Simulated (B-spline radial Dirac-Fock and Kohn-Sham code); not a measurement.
**Radiative decay of the 3p3/2 hole in Bh⁴⁺**

System: the Bh⁴⁺ ion in the configuration [Rn] 5f14 6d3 (predicted ground configuration).

Method: a relativistic independent-particle model: LDA orbitals of the hole state, radiative multipoles to third order, Auger rates from the Coulomb interaction with a continuum orbital, Dirac-Fock energies. Computed with an atomic code on a B-spline grid.

| line | multipole | energy (eV) | width (meV) | share (%) |
| --- | --- | --- | --- | --- |
| M3-M4 | E1 | 735.0 | 0.220 | 0.0634 |
| M3-M5 | E1 | 1091.9 | 7.11 | 2.05 |
| M3-N1 | E1 | 3991.0 | 57.8 | 16.6 |
| M3-N2 | E2 | 4221.0 | 0.229 | 0.0658 |
| M3-N3 | E2 | 4783.0 | 0.203 | 0.0584 |
| M3-N4 | E1 | 5138.8 | 24.8 | 7.13 |
| Mγ (M3-N5) | E1 | 5233.9 | 177 | 51.0 |
| M3-N6 | E2 | 5703.0 | 0.620 | 0.178 |
| M3-N7 | E2 | 5729.7 | 3.70 | 1.07 |
| M3-O1 | E1 | 5897.0 | 15.9 | 4.56 |
| M3-O2 | E2 | 5997.4 | 0.0567 | 0.0163 |
| M3-O3 | E2 | 6149.2 | 0.0643 | 0.0185 |
| M3-O4 | E1 | 6296.8 | 6.39 | 1.84 |
| M3-O5 | E1 | 6319.2 | 47.2 | 13.6 |
| M3-P1 | E1 | 6427.5 | 3.54 | 1.02 |
| M3-O6 | E2 | 6491.2 | 0.0693 | 0.0199 |
| M3-O7 | E2 | 6495.2 | 0.424 | 0.122 |
| M3-P4 | E1 | 6531.2 | 0.241 | 0.0693 |
| M3-P5 | E1 | 6533.2 | 1.76 | 0.507 |

The listed lines hold 100.0 % of the radiative rate. The radiative width is 0.347 eV in the length form and 0.347 eV in the velocity form; the two differ because the transition energies are not eigenvalue differences of the potential that gave the orbitals.
